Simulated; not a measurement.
Program: an electronic-structure code. Geometries: PBE0-D4/def2-TZVP. ΔE: electronic, gas phase. CCSD(T)/CBS is the MP2 limit (def2-TZVPP, def2-QZVPP) plus CCSD(T) − MP2 in def2-TZVPP, frozen cores. This one scheme is used for every species. Functionals use def2-TZVPP. B3LYP here is the variant with VWN-RPA as its local correlation; programs differ in this. Each species was taken in one conformer, which may not be the lowest.

Consider the hydrogenolysis of a C–Cl bond: `[AlH2][O]CCCl` + H₂ → `CC[O][AlH2]` + HCl.

```
             level  ΔE (kJ/mol)  difference from CCSD(T)/CBS
           BLYP-D4        -73.6                          4.7
          B3LYP-D4        -78.7                         -0.4
        r2SCANh-D4        -78.8                         -0.5
               PBE        -79.0                         -0.7
RPA@PBE/def2-TZVPP        -78.4                         -0.1
     HF/def2-TZVPP        -93.3                        -15.0
SCS-MP2/def2-TZVPP        -79.6                         -1.3
   CCSD/def2-TZVPP        -86.3                         -8.0
    MP2/def2-QZVPP        -75.8                          2.5
     MP2/CBS(def2)        -74.3                          4.0
       CCSD(T)/CBS        -78.3                            0
```

(1) What do rigid-rotor, harmonic-oscillator terms from PBE0-D4/def2-TZVP frequencies (298.15 K, 1 bar) make of the CCSD(T)/CBS value? (Best estimate.)

Largest T1 diagnostic among the species: 0.012.

Answers

(1) The program gave: ΔZPE = +13.4 kJ/mol, ΔH = -67.2 kJ/mol, ΔS = 24 J/(mol·K), ΔG = -74.4 kJ/mol. Modes under 50 cm⁻¹ make the entropy rough.

In def2-TZVPP, CCSD(T) changes the Hartree–Fock value by +11.6 kJ/mol (the triples alone add +4.6 kJ/mol) and MP2 changes it by +15.5 kJ/mol. Leaving LDA and LC-ωPBE aside and taking each functional with its dispersion term where it has one, the values, not all of them listed here, spread over 15.5 kJ/mol, from B97M-V to revPBE-D4. From BLYP to BHLYP (50 % exact exchange), in def2-TZVPP and without D4, ΔE moves by −6.3 kJ/mol.

CCSD(T)/CBS has its own doubt, a few kJ/mol and more with outer-core shells, so smaller differences from it don't rank the levels.

Wall-clock times of runs on species here (2 to 11 atoms): CCSD(T)/def2-QZVPP single point (2 runs), 0.15 to 0.95 s each on 2 threads; revPBE-D4/def2-TZVPP single point (4 runs), 0.1 to 2.9 s each on 2 to 4 threads; LC-wPBE/def2-TZVPP single point, 3.1 s on 4 threads; r2SCANh-D4/def2-TZVPP single point (4 runs), 0.2 to 7.5 s each on 2 to 4 threads; MP2/def2-QZVPP single point (2 runs), 34 to 35 s each on 2 to 4 threads; PBE0-D4/def2-TZVP vibrational analysis (4 runs), 0.15 s to 3.3 min each on 2 to 4 threads. The processor was Arm Neoverse V1 (where recorded). Some hosts were shared with other jobs. The program was a development build.
